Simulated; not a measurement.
Compare A (`C[S][GeH2][SiH3]`) with its isomer B (`S[SiH2][CH2][GeH3]`).

Calculated with an electronic-structure code (gas phase, PBE0-D4/def2-TZVP geometries, no zero-point term in ΔE). CBS: MP2 limit from def2 TZ/QZ plus the TZ coupled-cluster correction, frozen cores. Functionals use def2-TZVPP. B3LYP here is the variant with VWN-RPA as its local correlation; programs differ in this. For Ge outer-core shells are correlated without core-valence functions, which leaves a few kJ/mol of doubt a bond. Scalar relativity is left out up to krypton. One conformer a species, not always the lowest.

Which is lower in electronic energy at CCSD(T)/CBS, and by how much? (Best estimate.)

The calculation gave: B, by 44.8 kJ/mol.

Give E(B) − E(A) in kJ/mol with B3LYP, PBE0-D4, B2PLYP, CCSD/def2-TZVPP, PBE-D4, HF/def2-TZVPP, ωB97M-V. (An estimate is asked.)

Computed: B3LYP -31.8, PBE0-D4 -34.8, B2PLYP -39.1, CCSD/def2-TZVPP -46.0, PBE-D4 -29.1, HF/def2-TZVPP -40.6, ωB97M-V -46.1. None reverses the order clearly.

Largest T1 diagnostic: 0.011.

In def2-TZVPP, CCSD(T) changes the Hartree–Fock value by −4.8 kJ/mol (the triples alone add +0.6 kJ/mol) and MP2 changes it by −10.4 kJ/mol. From PBE to PBE0 (25 % exact exchange), in def2-TZVPP and without D4, E(B) − E(A) moves by −5.9 kJ/mol.

Wall-clock times of runs on species here (12 atoms): PBE-D4/def2-TZVPP single point (2 runs), 1.9 to 3.2 s each; B97M-V/def2-TZVPP single point, 5.5 s; PBE0-D4/def2-TZVP relaxation (2 runs), 24 to 42 s each; PBE0-D4/def2-TZVP vibrational analysis, 2.8 min. They ran on 4 threads of Intel Xeon Platinum 8581C or Intel Xeon at 2.8 GHz. The hosts were shared with other jobs. The program was a development build.
